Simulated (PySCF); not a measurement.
Species: C₄H₁₃GaO₂Si.
Cartesian coordinates in Å at the PBE0-D3(BJ)/def2-SVP level; atoms count from 1:
```xyz
21
C4H13GaO2Si angstrom
Si     2.6207   -0.7785   -0.6861
O      1.7694   -0.2710    0.6168
Ga     1.1911    1.2919    1.3753
O     -0.8184    0.9865    0.8581
C     -1.4160   -0.2400    1.2976
C     -1.3036   -1.1850    0.1053
C     -1.1966   -0.2436   -1.1119
C     -1.2200    1.1584   -0.5056
H      1.9521   -1.9792   -1.2914
H      4.0215   -1.1730   -0.3338
H      2.6978    0.2714   -1.7600
H      1.0685    1.1828    2.9328
H      1.4842    2.5688    0.5056
H     -0.8777   -0.5696    2.1953
H     -2.4647   -0.0270    1.5659
H     -2.1683   -1.8605    0.0479
H     -0.3927   -1.7905    0.1955
H     -2.0184   -0.3773   -1.8291
H     -0.2563   -0.4193   -1.6522
H     -0.5290    1.8751   -0.9679
H     -2.2346    1.5912   -0.5057
```

All values: PBE0/pcSseg-1 (PySCF, non-relativistic), on one gas-phase PBE0-D3(BJ)/def2-SVP geometry that isn't relaxed in the solvent. The solvent is an IEF-PCM continuum (van der Waals radii × 1.2). The model holds no explicit solvent molecules, cavitation or dispersion. Spin–orbit coupling is left out although an atom past zinc is present.

Gas phase at PBE0/pcSseg-1: HOMO -7.64 eV, LUMO 0.55 eV, dipole 4.42 D.

**Question.** What does the continuum do to the energy, the frontier levels and the dipole at PBE0/pcSseg-1 in methanol and acetonitrile?

**Answer.** 
```json
{"solvent": "methanol", "ε": "32.61", "E(solvent) − E(gas) (kcal/mol)": "-5.19", "polarisation term (kcal/mol)": "-5.89", "distortion of the solute (kcal/mol)": "0.70", "HOMO (eV)": "-7.86", "LUMO (eV)": "0.48", "dipole (D)": "5.39"}
{"solvent": "acetonitrile", "ε": "35.69", "E(solvent) − E(gas) (kcal/mol)": "-5.21", "polarisation term (kcal/mol)": "-5.92", "distortion of the solute (kcal/mol)": "0.71", "HOMO (eV)": "-7.86", "LUMO (eV)": "0.48", "dipole (D)": "5.40"}
```

The polarisation term is half the interaction of the solute with the surface charges that it induces; the rest is the cost of distorting the solute's density. The sum is the electrostatic part of solvation alone. From methanol to acetonitrile the lowering changes by a factor 1.00, Onsager's factor (ε − 1)/(2ε + 1) by 1.00 and ε itself by 1.1.

**Question.** Which radius a makes the point-dipole formula ΔE = −[(ε − 1)/(2ε + 1)]·μ²/a³ give the value in acetonitrile, with the gas-phase dipole?

**Answer.** μ = 1.740 au and |ΔE| = 0.00831 Eh give a = 2.96 Å; the farthest nucleus lies 4.21 Å from the centroid of the nuclei, so such a sphere wouldn't even hold the nuclei. The formula assumes a rigid point dipole at the centre of a sphere.

**Question.** Give the dipole vector in the frame of the coordinates (D, pointing from negative to positive charge), gas and acetonitrile.

**Answer.** Gas (-4.27, -0.34, -1.11), solvent (-5.17, -0.35, -1.51). Its length changes by +22 % and its direction by 2°.

**Question.** Which ESP-fitted charges (PBE0/pcSseg-1) respond most in acetonitrile (means over atoms taken as equivalent)?

**Answer.** 
```
  atoms                    environment  gas (e)  solvent (e)  change
     O2     oxygen bonded to Ga and Si   -0.524       -0.558  -0.034
    Ga3  gallium bonded to 2 O and 2 H   +0.643       +0.677  +0.034
     O4    oxygen bonded to 2 C and Ga   -0.297       -0.318  -0.021
H12/H13            hydrogen on gallium   -0.220       -0.240  -0.020
    Si1           oxygen-bound silicon   +0.606       +0.619  +0.013
  C5/C8     sp3 carbon bound to oxygen   -0.052       -0.041  +0.011
```

**Question.** Which Mayer bond orders change most in acetonitrile?

**Answer.** 
| bond | length (Å) | gas | solvent | change |
| --- | --- | --- | --- | --- |
| Ga3–O4 | 2.097 | 0.228 | 0.252 | +0.024 |
| C8–O4 | 1.432 | 0.834 | 0.821 | -0.013 |
| Ga3–H12 | 1.566 | 0.932 | 0.919 | -0.013 |
| O2–Ga3 | 1.831 | 0.632 | 0.620 | -0.012 |
| Ga3–H13 | 1.572 | 0.924 | 0.912 | -0.012 |
| O4–C5 | 1.433 | 0.829 | 0.818 | -0.011 |
| Si1–H10 | 1.497 | 0.914 | 0.907 | -0.007 |
| Si1–H9 | 1.502 | 0.903 | 0.909 | +0.006 |

**Question.** How do the nuclear quadrupole coupling constants eQVzz/h respond in acetonitrile?

**Answer.** 
| nucleus | Q (barn) | gas (MHz) | solvent (MHz) | η gas | η solvent |
| --- | --- | --- | --- | --- | --- |
| 17O at O2 | -0.0256 | -6.08 | -6.07 | 0.23 | 0.24 |
| 69Ga at Ga3 | 0.171 | 100.05 | 95.46 | 0.77 | 0.78 |
| 17O at O4 | -0.0256 | 11.76 | 11.58 | 0.70 | 0.68 |

Cost: 3 timed runs behind this (PBE0/pcSseg-1 NMR shielding; inputs of 21 atoms) needed 40 to 61 s of wall time each, on one thread of Arm Neoverse V2. The hosts were shared, so the times are rough.
